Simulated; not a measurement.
Valence configurations of neutral meitnerium (all share [Rn]). Calculated with a radial shooting solver on a logarithmic mesh with Libxc functionals: Dirac Kohn-Sham, PBEsol, spin-unpolarised, spherical densities, finite nucleus; open shells fill j = l - 1/2 first; Fermi nuclear charge, rms radius 6.02 fm (estimated from 0.836 A^(1/3) + 0.57 fm). Energies are relative to 5f14 6d7 7s2; eigenvalues in eV.

[
 {"valence": "5f14 6d7 7s2", "E (eV)": "0.000", "e(5f5/2)": "-51.444", "e(5f7/2)": "-46.529", "e(6d3/2)": "-7.089", "e(6d5/2)": "-4.907", "e(7p1/2)": "-"},
 {"valence": "5f13 6d7 7s2 7p1", "E (eV)": "47.952", "e(5f5/2)": "-60.350", "e(5f7/2)": "-55.296", "e(6d3/2)": "-10.278", "e(6d5/2)": "-7.703", "e(7p1/2)": "-3.420"},
 {"valence": "5f13 6d8 7s2", "E (eV)": "44.174", "e(5f5/2)": "-57.529", "e(5f7/2)": "-52.478", "e(6d3/2)": "-8.173", "e(6d5/2)": "-5.743", "e(7p1/2)": "-"},
 {"valence": "5f14 6d9", "E (eV)": "6.794", "e(5f5/2)": "-49.071", "e(5f7/2)": "-44.159", "e(6d3/2)": "-5.628", "e(6d5/2)": "-3.618", "e(7p1/2)": "-"},
 {"valence": "5f13 6d9 7s1", "E (eV)": "46.857", "e(5f5/2)": "-56.116", "e(5f7/2)": "-51.066", "e(6d3/2)": "-7.268", "e(6d5/2)": "-4.932", "e(7p1/2)": "-"},
 {"valence": "5f14 6d6 7s2 7p1", "E (eV)": "2.922", "e(5f5/2)": "-54.122", "e(5f7/2)": "-49.204", "e(6d3/2)": "-9.059", "e(6d5/2)": "-6.732", "e(7p1/2)": "-3.346"},
 {"valence": "5f14 6d7 7s1 7p1", "E (eV)": "5.683", "e(5f5/2)": "-52.691", "e(5f7/2)": "-47.776", "e(6d3/2)": "-8.177", "e(6d5/2)": "-5.943", "e(7p1/2)": "-3.095"},
 {"valence": "5f14 6d8 7s1", "E (eV)": "3.267", "e(5f5/2)": "-50.178", "e(5f7/2)": "-45.265", "e(6d3/2)": "-6.305", "e(6d5/2)": "-4.211", "e(7p1/2)": "-"},
 {"valence": "5f14 6d7.5 7s1.5", "E (eV)": "1.599", "e(5f5/2)": "-50.792", "e(5f7/2)": "-45.878", "e(6d3/2)": "-6.684", "e(6d5/2)": "-4.547", "e(7p1/2)": "-"},
 {"valence": "5f12 6d7 7s2 7p2", "E (eV)": "103.86", "e(5f5/2)": "-69.561", "e(5f7/2)": "-64.365", "e(6d3/2)": "-13.629", "e(6d5/2)": "-10.666", "e(7p1/2)": "-4.378"}
]

A standard periodic table (an extrapolation for this element) lists [Rn] 5f14 6d7 7s2 as the ground configuration; this level of theory agrees among the configurations tried. The energies are those of spherical spin-averaged densities, not of single terms.

Cost: 10 timed runs behind this took 0.11 to 0.14 s of wall time each (median 0.12 s), on one thread (processor not recorded).
